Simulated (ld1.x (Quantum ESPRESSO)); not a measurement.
**Pseudopotential generation for uranium: TM, PBE, scalar-relativistic.**

```json
{
  "Element": "U",
  "Generator": "ld1.x (Quantum ESPRESSO) 7.5",
  "Type": "norm-conserving Troullier–Martins (Kleinman–Bylander form)",
  "Functional": "PBE",
  "Relativity": "scalar-relativistic",
  "Frozen core": "[Xe] 4f14 5d10",
  "Valence charge": "14",
  "Reference configuration": "5f3 6s2 6p6 6d1 7s0 7p0 (charge +2)",
  "Partial waves": "6p (bound): rc 3.20 bohr; 6d (bound): rc 4.00 bohr; 5f (bound): rc 1.35 bohr; 6s (bound): rc 2.70 bohr",
  "Local potential": "the s channel",
  "Core correction": "none"
}
```

All-electron outer shells of the reference configuration (PBE, scalar-relativistic, ld1.x):

| shell | level (eV) | outermost node (bohr) | outermost maximum (bohr) |
| --- | --- | --- | --- |
| 5p | -220.28 | 0.41 | 0.71 |
| 5d | -112.04 | 0.43 | 0.80 |
| 6s | -60.96 | 0.78 | 1.35 |
| 6p | -36.28 | 0.89 | 1.61 |
| 5f | -16.33 | 0.44 | 1.05 |
| 7s | -14.91 | 1.73 | 3.21 |
| 6d | -14.18 | 1.07 | 2.29 |
| 7p | -10.12 | 2.15 | 4.12 |

Results:

* Cutoffs needed: 110 Ry and 140 Ry (the cutoffs (Ry, on a coarse ladder) from which the occupation-weighted sum of valence levels, in a spherical-Bessel basis at the reference potential, stays within 10 and 1 mRy of its value at 400 Ry)
* Ghost test: ghost state, extra bound levels that the all-electron valence spectrum of the same l lacks: s at -19.6 eV; a true bound ghost makes a file unfit for plane-wave use (spherical-Bessel basis up to 400 Ry, 20 bohr box)
* Configuration tests: 3 of 7 tests not solved or not reliable; not counted: 5f3 6s2 6p6 6d1 7s2 7p0 (pseudo-atom not self-consistent, printed error -1349 eV); 5f3 6s2 6p6 6d2 7s1 7p0 (pseudo-atom not self-consistent, printed error -5.2 eV); 5f3 6s2 6p6 6d0 7s2 7p0 (solver errors, printed error -31.1 eV)

Generation and tests took about 6.8 s on one core of a shared server CPU.
